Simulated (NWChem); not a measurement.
GaH4OF; SMILES of its parts O.[F][GaH2]

```xyz
7

Ga     0.2966    -0.4750     0.0065
H      0.8224    -0.9421     1.4081
H      0.8629    -0.7576    -1.4373
F     -1.4800    -0.0883    -0.0026
O      0.3194     1.6941     0.0717
H     -0.6641     1.6103     0.0779
H      0.5498     2.0563    -0.8010
```
Atoms are numbered in this order, from 1.

Results from NWChem. Pople sets run with spherical d functions. Medium grid unless said otherwise, to which SCAN and Minnesota functionals are sensitive. All runs use the structure optimised with B3LYP/6-31G* (spherical d). Hybrids' shares of exact exchange are those that their runs print; pure functionals count as 0. The functionals differ in more than this share.

| row | share of exact exchange | orbital gap (eV) |
|---|---|---|
| PBE/6-31G* | 0.00 | 5.80 |
| HCTH/407/6-31G* | 0.00 | 5.92 |
| B3LYP/6-31G* | 0.20 | 7.54 |
| r2SCAN0/6-31G* | 0.25 | 8.62 |
| MPW1K/6-31G* | 0.43 | 9.63 |
| MN15/6-31G* | 0.44 | 9.37 |
| M06-2X/6-31G* | 0.54 | withheld |

**Question.** Fit a straight line of the last column on the one before it, predict the withheld value, and compare with the run.

**Answer.** 
1. Means of the 6 shown rows: x = 0.220, y = 7.813. Slope Σ(x − x̄)(y − ȳ)/Σ(x − x̄)² = 1.613/0.1906 = 8.463; intercept 5.951.
2. The shown rows scatter about the line by 0.269 (root mean square); the largest residual is +0.55, at r2SCAN0/6-31G*.
3. At x = 0.54 (M06-2X/6-31G*; beyond the shown range) the line gives 10.52.
4. The run gives 9.77, -0.75 from the line, 2.8 times the scatter.
